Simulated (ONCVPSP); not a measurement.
## Scattering properties, ONCV potential for rubidium

* Element: rubidium
* Generator: ONCVPSP 4.0.1
* Type: optimised norm-conserving Vanderbilt (ONCV)
* Functional: PBE
* Relativity: scalar-relativistic
* Frozen core: [Kr]
* Valence charge: 1
* Reference configuration: 5s0.75 5p0.25
* Partial waves: 5s: rc 3.25 bohr, ncon 5, nbas 9, qcut 2.1 1/bohr, 2 projectors, debl 3.7 Ha; 5p: rc 3.50 bohr, ncon 3, nbas 7, qcut 2.8 1/bohr, 1 projector; d scattering state at 0.35 Ha: rc 3.15 bohr, ncon 3, nbas 6, qcut 3.1 1/bohr, 2 projectors, debl 1.8 Ha
* Local potential: polynomial inside 2.35 bohr (lpopt 1, dvloc0 3 Ha)
* Core correction: polynomial model core, fcfact 0.15

The phase is arctan(r·R′/R) of the radial function R(r), unwrapped; energies in Ha, scanned from -2 to 5 Ha. A pole is an energy at which the radial function vanishes at the test radius. The pseudo phase is shifted by a multiple of π to meet the all-electron one at the reference energy, and phase errors are pseudo minus all-electron; the curves can meet again beyond the range given. Levels narrower than the energy grid can be missing from the lists of poles.

**Question.** For each channel, where are the poles, and over which energies does the pseudopotential scatter like the atom?

**Answer.**

| channel | radius (bohr) | reference energy (Ha) | poles, all-electron | poles, pseudo | unbroken range about the reference energy with phases within 0.05 rad | phase error 1 Ha above the reference energy (rad) |
| --- | --- | --- | --- | --- | --- | --- |
| s | 3.30 | -0.09 | -1.17, 0.97, 3.95 | 0.75, 4.09 | -0.9 to 0.6 | -0.082 |
| p | 3.55 | -0.03 | -0.56, 1.12, 3.69 | 0.38, 2.41, 4.39 | -0.2 to 0.0 | -2.181 |
| d | 3.21 | 0.35 | 0.41, 2.44 | 0.41, 2.44 | below 1.0 | +0.031 |

Note: no bound ghost flagged; GHOST(+) flagged for s at 96.9 eV.

Phases in the s channel:

| E (Ha) | all-electron | pseudo |
| --- | --- | --- |
| -1.98 | 1.369 | -1.764 |
| -1.80 | 1.352 | -1.777 |
| -1.62 | 1.329 | -1.792 |
| -1.44 | 1.289 | -1.810 |
| -1.26 | 1.090 | -1.834 |
| -1.08 | -1.766 | -1.865 |
| -0.90 | -1.860 | -1.907 |
| -0.72 | -1.936 | -1.970 |
| -0.54 | -2.047 | -2.074 |
| -0.36 | -2.255 | -2.275 |
| -0.18 | -2.751 | -2.757 |
| 0.00 | -3.663 | -3.670 |
| 0.18 | -4.218 | -4.245 |
| 0.36 | -4.447 | -4.485 |
| 0.54 | -4.565 | -4.613 |
| 0.72 | -4.639 | -4.700 |
| 0.90 | -4.694 | -4.774 |
| 1.08 | -4.740 | -4.853 |
| 1.26 | -4.785 | -4.962 |
| 1.44 | -4.836 | -5.161 |
| 1.62 | -4.904 | -5.697 |
| 1.80 | -5.016 | -6.809 |
| 1.98 | -5.270 | -7.343 |
| 2.16 | -6.113 | -7.534 |
| 2.34 | -7.176 | -7.628 |
| 2.52 | -7.504 | -7.685 |
| 2.70 | -7.632 | -7.724 |
| 2.88 | -7.700 | -7.752 |
| 3.06 | -7.744 | -7.775 |
| 3.24 | -7.775 | -7.793 |
| 3.42 | -7.800 | -7.809 |
| 3.60 | -7.820 | -7.820 |
| 3.78 | -7.838 | -7.834 |
| 3.96 | -7.855 | -7.846 |
| 4.14 | -7.871 | -7.857 |
| 4.32 | -7.888 | -7.868 |
| 4.50 | -7.906 | -7.880 |
| 4.68 | -7.927 | -7.892 |
| 4.86 | -7.953 | -7.905 |

Time and hardware: the ONCVPSP run behind this needed 3.4 s of wall time on one thread (processor not recorded).
